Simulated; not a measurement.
Input:
A basis named .json is the Basis Set Exchange file of that set.

Input:
```yaml
crystal:
  periodic: [false, false, false]
  atoms:
    - {symbol: Li, position_ang: [-0.00000000, -0.00000000, -0.42399676]}
    - {symbol: H, position_ang: [0.00000000, 0.00000000, 1.27199027]}
basis:
  gaussian:
    orbitals: def2-TZVPPD.json
total_charge: -1
magnetization: {spin_polarized: true, initial_magnetization: 1}
correlation: {method: ccsd_t, electrons: outside_noble_gas}
```

Problem. Which total energy does the run end on?

Solution. -8.02759 Eh (CCSD(T)/def2-TZVPPD). The basis has 39 functions.
